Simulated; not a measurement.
`[F][Hf]([F])([Cl])[Cl]` + `C[SiH2][GeH2][OH]` → `[OH][Hf]([F])([Cl])[Cl]` + `C[SiH2][GeH2][F]`  (redistribution)

Calculated with an electronic-structure code (gas phase, PBE0-D4/def2-TZVP geometries, no zero-point term in ΔE). CCSD(T)/CBS is the MP2 limit (def2-TZVPP, def2-QZVPP) plus CCSD(T) − MP2 in def2-TZVPP, frozen cores. DFT in def2-TZVPP. HSE06 is defined as in plane-wave codes. def2 core potentials past Kr. For Ge, Hf outer-core shells are correlated without core-valence functions, which leaves a few kJ/mol of doubt a bond. Scalar relativity is left out up to krypton. Each species was taken in one conformer, which may not be the lowest.

```
       level  ΔE (kcal/mol)  difference from CCSD(T)/CBS
     PBE0-D4            0.7                          0.6
  r2SCAN0-D4            0.2                          0.1
    HSE06-D4            0.7                          0.6
     ωB97M-V           -0.1                         -0.2
    PBE-QIDH            0.2                          0.1
         PBE            1.5                          1.4
        PBE0            0.6                          0.5
       BHLYP           -1.1                         -1.2
 HF/def2-SVP           -3.9                         -4.0
HF/CBS(def2)           -2.0                         -2.1
 CCSD(T)/CBS            0.1                            0
```

Largest T1 diagnostic among the species: 0.015.

From r2SCAN to r2SCAN0 (25 % exact exchange), in def2-TZVPP and without D4, ΔE moves by −0.8 kcal/mol. Leaving LDA and LC-ωPBE aside and taking each functional with its dispersion term where it has one, the values, not all of them listed here, spread over 3.2 kcal/mol, from BHLYP-D4 to revPBE-D4. LDA lies −0.8 kcal/mol from PBE without D4.

CCSD(T)/CBS has its own doubt, a few kJ/mol and more with outer-core shells, so smaller differences from it don't rank the levels.

Wall-clock times of runs on species here (5 to 12 atoms): revPBE-D4/def2-TZVPP single point (4 runs), 1.8 to 6.5 s each; BHLYP-D4/def2-TZVPP single point (4 runs), 2.5 to 9.5 s each; wB97M-V/def2-TZVPP single point (4 runs), 11 to 29 s each; PBE0-D4/def2-TZVP vibrational analysis (4 runs), 71 s to 5.6 min each. They ran on 2 to 4 threads of various Arm Neoverse and Intel Xeon processors (where recorded). Some hosts were shared, so the times are rough. The program was a development build.
